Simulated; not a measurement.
**C4H4Mg: where a starting geometry ends**

The starting geometry of this gas-phase singlet was optimised with GFN2-xTB.

| atom | x (Å) | y (Å) | z (Å) |
| --- | --- | --- | --- |
| C | -0.8602 | 1.3865 | 0.4389 |
| C | -0.2807 | 0.4974 | -0.2305 |
| C | 0.2802 | -0.7371 | -0.0817 |
| C | -0.4429 | -1.6602 | 0.6702 |
| Mg | -0.6343 | 0.0965 | 2.2637 |
| H | -1.4557 | 2.2537 | 0.2186 |
| H | 1.3119 | -0.9274 | -0.3558 |
| H | -0.0420 | -2.6621 | 0.7878 |
| H | -1.5287 | -1.6261 | 0.5930 |

Task: Where would you expect an optimisation with PBE-D3(BJ)/def2-SVP to take it?

Result: It keeps its bonds.

The energy falls by 0.17 eV over 9 steps:

```csv
step,E − E(last) (eV)
1,0.175
2,0.013
3,0.003
4,0.001
5,0.000
6,0.000
7,0.000
8,0.000
9,0.000
```

Final geometry (Å):

```xyz
9

C    -0.8295    1.4888    0.4437
C    -0.3076    0.5170   -0.2323
C     0.2384   -0.7476   -0.1016
C    -0.4589   -1.7415    0.6398
Mg   -0.6255    0.1026    2.1949
H    -1.4378    2.3755    0.2294
H     1.3129   -0.8927   -0.3150
H     0.0175   -2.7131    0.8411
H    -1.5617   -1.7680    0.6042
```

Frequencies at the end are all real (lowest 195 cm⁻¹). Run with an electronic-structure code, 52 s on 1 thread of Intel(R) Xeon(R) Processor @ 2.50GHz (Skylake/Cascade Lake) (shared host).
